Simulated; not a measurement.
Consider the ligand exchange at a Ga–N bond: `CN(C)[NH][Ga]([CH3])[CH3]` + H–F → `[CH3][Ga]([CH3])[F]` + `CN(C)N`.

Isolated molecules relaxed with PBE0-D4/def2-TZVP; ΔE leaves out vibrations. CCSD(T)/CBS is the MP2 limit (def2-TZVPP, def2-QZVPP) plus CCSD(T) − MP2 in def2-TZVPP, frozen cores. This one scheme is used for every species. DFT in def2-TZVPP. For Ga outer-core shells are correlated without core-valence functions, which leaves a few kJ/mol of doubt a bond. Scalar relativity is left out up to krypton. One conformer a species, not always the lowest.

`CN(C)[NH][Ga]([CH3])[CH3]`:

Z-matrix (Å, degrees):
```
C
N 1 1.445
H 1 1.106 2 112.3
H 1 1.090 2 109.4 3 -120.2
H 1 1.093 2 109.8 3 120.5
N 2 1.400 1 111.0 3 61.8
C 2 1.445 1 111.7 3 -62.7
Ga 6 1.834 2 123.1 1 116.7
H 6 1.019 2 112.9 1 -62.8
H 7 1.106 2 112.3 1 62.7
H 7 1.090 2 109.4 1 -177.2
H 7 1.093 2 109.8 1 -57.8
C 8 1.967 6 115.0 2 179.9
C 8 1.960 6 116.2 2 -0.2
H 13 1.093 8 110.6 6 -119.8
H 13 1.091 8 111.6 6 0.8
H 13 1.093 8 110.7 6 121.6
H 14 1.091 8 109.6 6 3.6
H 14 1.093 8 110.8 6 -116.4
H 14 1.093 8 111.2 6 124.3
```

H–F:

Z-matrix (Å, degrees):
```
F
H 1 0.920
```

`[CH3][Ga]([CH3])[F]`:

```xyz
10

C    -1.396   -0.432    1.074
Ga   -0.083    0.521   -0.015
C     1.465   -0.039   -1.069
F    -0.349    2.275   -0.048
H    -1.860   -1.242    0.506
H    -0.913   -0.879    1.946
H    -2.171    0.254    1.416
H     1.884    0.812   -1.605
H     2.236   -0.458   -0.417
H     1.187   -0.814   -1.787
```

`CN(C)N`:

Z-matrix (Å, degrees):
```
C
N 1 1.443
H 1 1.092 2 109.5
H 1 1.105 2 112.6 3 -120.2
H 1 1.089 2 109.1 3 119.4
C 2 1.444 1 111.9 3 59.5
N 2 1.411 1 109.0 3 -175.3
H 6 1.092 2 110.0 1 -57.9
H 6 1.107 2 112.3 1 62.6
H 6 1.092 2 109.8 1 -176.8
H 7 1.024 2 110.5 1 -82.6
H 7 1.013 2 108.2 1 160.0
```

```tsv
species	PBE-D4 energy (Eh)
`CN(C)[NH][Ga]([CH3])[CH3]`	-2194.06032
H–F	-100.39347
`[CH3][Ga]([CH3])[F]`	-2104.15548
`CN(C)N`	-190.32019
```

Question: Work out ΔE.

Answer: ΔE = (-2104.15548) + (-190.32019) − (-2194.06032) − (-100.39347) = -0.02188 Eh = -13.7 kcal/mol. CCSD(T)/CBS gives -11.7 kcal/mol.

Largest T1 diagnostic among the species: 0.012.

The D4 term adds +3.7 kcal/mol with B3LYP and +2.2 kcal/mol with PBE0; it sums over pairs of atoms, weighted by their polarisabilities, and B3LYP, whose exchange is more repulsive, gets the larger term. In def2-TZVPP, CCSD(T) changes the Hartree–Fock value by +8.2 kcal/mol (the triples alone add +1.1 kcal/mol) and MP2 changes it by +9.3 kcal/mol.

B3LYP here is the variant with VWN-RPA as its local correlation; programs differ in this.

Wall times of runs on species here (2 to 20 atoms): PBE-D4/def2-TZVPP single point (4 runs), 0.2 to 3.3 s each on 2 to 4 threads, plus one NVIDIA H100 GPU for one of the runs; PBE0-D4/def2-TZVP relaxation (4 runs), 0.76 to 57 s each on 2 to 4 threads, plus one NVIDIA H100 GPU for 2 of the runs; CCSD(T)/def2-TZVPP single point (4 runs), 0.25 to 29 s each on 2 to 4 threads, plus one NVIDIA H100 GPU for 2 of the runs; PBE0-D4/def2-TZVP vibrational analysis (2 runs), 1.2 to 67 s each on 2 to 4 threads. The processor was AMD EPYC 7R13 (where recorded). Some hosts and some GPUs were shared with other jobs. The program was a development build.
